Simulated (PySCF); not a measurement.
CH9FGeSi2

The system: CH9FGeSi2, a small molecule; neutral, singlet. The structure, one conformer, was relaxed in the gas phase by PBE0-D3(BJ)/def2-SVP. No frequency run checks that it is a minimum.

SMILES: [F][GeH]([SiH3])[CH2][SiH3]

Coordinates in Å:
```
Ge1    -0.312   -0.135   -1.145
Si2     1.994    0.354   -1.499
C3     -0.661   -0.972    0.581
Si4    -1.184    0.273    1.903
F5     -1.118    1.430   -1.045
H6     -1.011   -0.866   -2.309
H7      2.744   -0.934   -1.632
H8      2.183    1.164   -2.739
H9      2.517    1.102   -0.317
H10     0.250   -1.492    0.920
H11    -1.451   -1.732    0.469
H12    -2.538    0.823    1.610
H13    -0.191    1.386    1.986
H14    -1.230   -0.416    3.230
```

Shieldings: GIAO PBE0/pcSseg-1. Shifts are against computed references at the same level: C TMS (σ 184.4 ppm), H TMS (σ 31.27 ppm), Si TMS (σ 352.0 ppm). Core levels by delta-SCF with SCAN, pcX-2 on the ionised atom and pcseg-1 elsewhere, spin-free X2C (2p3/2 is the spin-free 2p value less a third of a first-order spin-orbit splitting); from the vacuum level, for chosen atoms.

(1) Give the NMR and core-level values of the distinct atoms.

(2) By CAM-B3LYP/def2-SVPD (TDDFT singlets, Tamm-Dancoff triplets, ionisation by delta-SCF), where does absorption start, and what does vertical ionisation take?

Answers

(1) 
| atoms | bonded to | σ (ppm) | δ (ppm) | core level (eV) |
| --- | --- | --- | --- | --- |
| Ge1 | 1 C + 1 F + 1 Si + 1 H | 1248.5 | - | - |
| Si2 | 1 Ge + 3 H | 454.8 | -102.9 | 2p3/2 106.83 |
| C3 | 1 Ge + 1 Si + 2 H | 187.7 | -3.3 | 1s 290.12 |
| Si4 | 1 C + 3 H | 423.5 | -71.5 | 2p3/2 106.64 |
| F5 | 1 Ge | 422.6 | - | 1s 690.69 |
| H6 | 1 Ge | 25.33 | 5.94 | - |
| H7 H8 H9 | 1 Si | 27.60 | 3.67 | - |
| H10 | 1 C | 31.15 | 0.12 | - |
| H11 | 1 C | 30.43 | 0.84 | - |
| H12 H13 H14 | 1 Si | 27.19 | 4.08 | - |

Values are those of this one static structure, with the three H of a rotating XH3 group averaged; atoms that internal rotation interchanges would show their mean in an NMR spectrum.

(2) The lowest singlet lies at 6.52 eV (f 0.020), the strongest of the first 6 at 7.79 eV (f 0.481), the lowest triplet at 5.86 eV; vertical ionisation takes 10.20 eV.

Shieldings and excitations lack spin-orbit coupling, which matters at and next to atoms heavier than Zn.

Time and hardware: 3 timed runs behind this (inputs of 14 atoms) took 20 s to 2 min of wall time each, on one thread of Arm Neoverse V1. For example: PBE0/pcSseg-1 NMR shielding, 20 s; TDDFT CAM-B3LYP/def2-SVPD, 2 min. This isn't a like-for-like benchmark. The hosts were shared, so the times are rough.
